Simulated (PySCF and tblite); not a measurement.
Results of a calculation; reference values are marked as such.
C7H11F3, numbered as in [F:1][C:2]([F:3])([F:4])[CH:5]1[CH2:6][CH2:7][CH2:8][CH2:9][CH2:10]1.

Level: PBE0-D3(BJ)/def2-SVPD//PBE0-D3(BJ)/def2-SVP, thermal terms from GFN2-xTB, symmetry numbers and mirror pairs counted. Conformers within 4 kcal/mol (GFN2-xTB free energy) were kept, 5 at most. Run with PySCF (density fitting) and tblite.

The 6-ring runs over atoms 5–6–7–8–9–10.

```csv
conformer,shape,symmetry,dipole D
1,6-ring chair (all substituents equatorial),Cs,2.69
2,6-ring chair (C2 axial),Cs,2.44
```

Problem. Which of these conformers is the most populated at 298.15 K, and with what share?

Solution. Conformer 1, about 98 %.

Problem. Give the DFT energies and free energies relative to the lowest, and all weights.

Solution. 
```tsv
conformer	shape	E(DFT) kcal/mol	G(298.15 K) kcal/mol	weight %
1	6-ring chair (all substituents equatorial)	0.00	0.00	98.4
2	6-ring chair (C2 axial)	2.00	2.42	1.6
```

Problem. How does its share change from 200 K to 400 K?

Solution. From 100 % to 96 %; the mixing entropy goes from 0.04 to 0.34 cal/(mol K).

The run behind this (21 atoms in its input) needed 3 min of wall time on one thread of Arm Neoverse V1. The host was shared, so the time is rough.
